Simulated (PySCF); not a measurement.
Isomers of C5H16N2Si2.

All values: PBE0/pcSseg-1 (PySCF) at GFN2-xTB geometries, gas phase, one conformer each.

Question: Rank by the highest Hirshfeld charge on any atom, highest value first.
A. `[CH3:1][CH2:2][CH2:3][Si@H:4]1[NH:5][Si@H:6]([CH2:7][CH3:8])[NH:9]1` with C1–C2–C3–Si4 180°, C2–C3–Si4–N5 67°, N5–Si6–C7–C8 -179°
B. `[CH3:1][N:2]([CH3:3])[Si@@H:4]1[CH2:5][CH2:6][CH2:7][Si@H:8]1[NH2:9]` with C1–N2–Si4–C5 163°, C7–Si8–N9–H -53° and 169°, N2–Si4–C5–C6 -147°, Si4–C5–C6–C7 55°, C5–C6–C7–Si8 -50°, C6–C7–Si8–N9 -90°
C. `[CH2:1]=[C:2]([SiH2:3][NH2:4])[N:5]([CH3:6])[CH2:7][CH2:8][SiH3:9]` with C1–C2–Si3–N4 -1°, C2–Si3–N4–H -67° and 68°, C1–C2–N5–C6 -163°, C2–N5–C7–C8 -75°, N5–C7–C8–Si9 175°
D. `[CH3:1][CH2:2][C:3]([CH3:4])([CH3:5])[SiH:6]1[NH:7][SiH2:8][NH:9]1` with C1–C2–C3–C4 67°, C2–C3–Si6–N7 86°
E. `[SiH3:1][N:2]([SiH3:3])[N:4]1[CH2:5][CH2:6][CH2:7][CH2:8][CH2:9]1` with Si1–N2–N4–C5 -116°, N2–N4–C5–C6 168°, N4–C5–C6–C7 59°, C5–C6–C7–C8 -56°, C6–C7–C8–C9 55°

Answer: A (+0.421 e), D (+0.409 e), C (+0.357 e), E (+0.333 e), B (+0.294 e).

Question: Rank by HOMO energy, highest first.
A. `[CH3:1][N:2]([CH3:3])[Si@@H:4]1[CH2:5][CH2:6][CH2:7][Si@H:8]1[NH2:9]` with C1–N2–Si4–C5 163°, C7–Si8–N9–H -53° and 169°, N2–Si4–C5–C6 -147°, Si4–C5–C6–C7 55°, C5–C6–C7–Si8 -50°, C6–C7–Si8–N9 -90°
B. `[CH3:1][CH2:2][CH2:3][Si@H:4]1[NH:5][Si@H:6]([CH2:7][CH3:8])[NH:9]1` with C1–C2–C3–Si4 180°, C2–C3–Si4–N5 67°, N5–Si6–C7–C8 -179°
C. `[CH3:1][CH2:2][C:3]([CH3:4])([CH3:5])[SiH:6]1[NH:7][SiH2:8][NH:9]1` with C1–C2–C3–C4 67°, C2–C3–Si6–N7 86°
D. `[CH3:1][CH2:2][C:3]([CH3:4])([CH3:5])[N:6]1[SiH2:7][NH:8][SiH2:9]1` with C1–C2–C3–C4 -178°, C2–C3–N6–Si7 49°
E. `[CH2:1]=[C:2]([SiH2:3][NH2:4])[N:5]([CH3:6])[CH2:7][CH2:8][SiH3:9]` with C1–C2–Si3–N4 -1°, C2–Si3–N4–H -67° and 68°, C1–C2–N5–C6 -163°, C2–N5–C7–C8 -75°, N5–C7–C8–Si9 175°

Answer: E (-5.62 eV), A (-6.10 eV), D (-6.44 eV), B (-6.68 eV), C (-6.83 eV).

Question: Rank by the lowest IAO charge on any atom, highest value first.
A. `[CH3:1][CH2:2][CH2:3][N:4]1[SiH2:5][CH2:6][NH:7][Si@H:8]1[CH3:9]` with C1–C2–C3–N4 -179°, C2–C3–N4–Si5 88°, C3–N4–Si5–C6 180°, N4–Si5–C6–N7 -8°, Si5–C6–N7–Si8 23°, C6–N7–Si8–C9 -145°
B. `[NH2:1][Si@@H:2]([CH2:3][SiH3:4])[N:5]1[CH2:6][CH2:7][CH2:8][CH2:9]1` with H–N1–Si2–C3 -75° and 58°, N1–Si2–C3–Si4 -50°, N1–Si2–N5–C6 51°, Si2–N5–C6–C7 99°, N5–C6–C7–C8 26°, C6–C7–C8–C9 -2°, C7–C8–C9–N5 -23°
C. `[CH2:1]=[C:2]([SiH2:3][NH2:4])[N:5]([CH3:6])[CH2:7][CH2:8][SiH3:9]` with C1–C2–Si3–N4 -1°, C2–Si3–N4–H -67° and 68°, C1–C2–N5–C6 -163°, C2–N5–C7–C8 -75°, N5–C7–C8–Si9 175°
D. `[CH3:1][CH2:2][C:3]([CH3:4])([CH3:5])[N:6]1[SiH2:7][NH:8][SiH2:9]1` with C1–C2–C3–C4 -178°, C2–C3–N6–Si7 49°
E. `[SiH3:1][N:2]([SiH3:3])[N:4]1[CH2:5][CH2:6][CH2:7][CH2:8][CH2:9]1` with Si1–N2–N4–C5 -116°, N2–N4–C5–C6 168°, N4–C5–C6–C7 59°, C5–C6–C7–C8 -56°, C6–C7–C8–C9 55°

Answer: E (-0.701 e), A (-0.777 e), C (-0.828 e), B (-0.858 e), D (-0.958 e).

All values together:

```csv
SMILES,μ (D),HOMO (eV),LUMO (eV),lowest IAO charge (e),highest IAO charge (e),lowest Hirshfeld charge (e),highest Hirshfeld charge (e)
CCCN1[SiH2]CN[Si@H]1C,0.51,-6.40,0.65,-0.777 (N),+1.143 (Si),-0.260 (N),+0.413 (Si)
CCC(C)(C)N1[SiH2]N[SiH2]1,0.15,-6.44,-0.21,-0.958 (N),+1.009 (Si),-0.348 (N),+0.399 (Si)
CN(C)[Si@@H]1CCC[Si@H]1N,0.84,-6.10,0.30,-0.841 (N),+0.723 (Si),-0.322 (N),+0.294 (Si)
CCC(C)(C)[SiH]1N[SiH2]N1,0.31,-6.83,0.05,-0.963 (N),+1.122 (Si),-0.344 (N),+0.409 (Si)
N[Si@@H](C[SiH3])N1CCCC1,0.90,-6.40,0.87,-0.858 (C),+1.127 (Si),-0.315 (N),+0.406 (Si)
[SiH3]N([SiH3])N1CCCCC1,1.27,-6.50,0.53,-0.701 (N),+0.760 (Si),-0.223 (N),+0.333 (Si)
CCC[Si@H]1N[Si@H](CC)N1,0.04,-6.68,0.36,-0.968 (N),+1.156 (Si),-0.350 (N),+0.421 (Si)
C=C([SiH2]N)N(C)CC[SiH3],0.69,-5.62,0.47,-0.828 (N),+0.876 (Si),-0.311 (N),+0.357 (Si)
```

Conformers: `[CH3:1][CH2:2][CH2:3][N:4]1[SiH2:5][CH2:6][NH:7][Si@H:8]1[CH3:9]` with C1–C2–C3–N4 -179°, C2–C3–N4–Si5 88°, C3–N4–Si5–C6 180°, N4–Si5–C6–N7 -8°, Si5–C6–N7–Si8 23°, C6–N7–Si8–C9 -145°; `[CH3:1][CH2:2][C:3]([CH3:4])([CH3:5])[N:6]1[SiH2:7][NH:8][SiH2:9]1` with C1–C2–C3–C4 -178°, C2–C3–N6–Si7 49°; `[CH3:1][N:2]([CH3:3])[Si@@H:4]1[CH2:5][CH2:6][CH2:7][Si@H:8]1[NH2:9]` with C1–N2–Si4–C5 163°, C7–Si8–N9–H -53° and 169°, N2–Si4–C5–C6 -147°, Si4–C5–C6–C7 55°, C5–C6–C7–Si8 -50°, C6–C7–Si8–N9 -90°; `[CH3:1][CH2:2][C:3]([CH3:4])([CH3:5])[SiH:6]1[NH:7][SiH2:8][NH:9]1` with C1–C2–C3–C4 67°, C2–C3–Si6–N7 86°; `[NH2:1][Si@@H:2]([CH2:3][SiH3:4])[N:5]1[CH2:6][CH2:7][CH2:8][CH2:9]1` with H–N1–Si2–C3 -75° and 58°, N1–Si2–C3–Si4 -50°, N1–Si2–N5–C6 51°, Si2–N5–C6–C7 99°, N5–C6–C7–C8 26°, C6–C7–C8–C9 -2°, C7–C8–C9–N5 -23°; `[SiH3:1][N:2]([SiH3:3])[N:4]1[CH2:5][CH2:6][CH2:7][CH2:8][CH2:9]1` with Si1–N2–N4–C5 -116°, N2–N4–C5–C6 168°, N4–C5–C6–C7 59°, C5–C6–C7–C8 -56°, C6–C7–C8–C9 55°; `[CH3:1][CH2:2][CH2:3][Si@H:4]1[NH:5][Si@H:6]([CH2:7][CH3:8])[NH:9]1` with C1–C2–C3–Si4 180°, C2–C3–Si4–N5 67°, N5–Si6–C7–C8 -179°; `[CH2:1]=[C:2]([SiH2:3][NH2:4])[N:5]([CH3:6])[CH2:7][CH2:8][SiH3:9]` with C1–C2–Si3–N4 -1°, C2–Si3–N4–H -67° and 68°, C1–C2–N5–C6 -163°, C2–N5–C7–C8 -75°, N5–C7–C8–Si9 175°.

Run times: 8 timed runs behind this (PBE0/pcSseg-1 NMR shielding; inputs of 25 atoms) took 43 s to 3.6 min of wall time each (median 66 s), on one thread of various Arm Neoverse and Intel Xeon processors (where recorded). Some hosts were shared with other jobs.
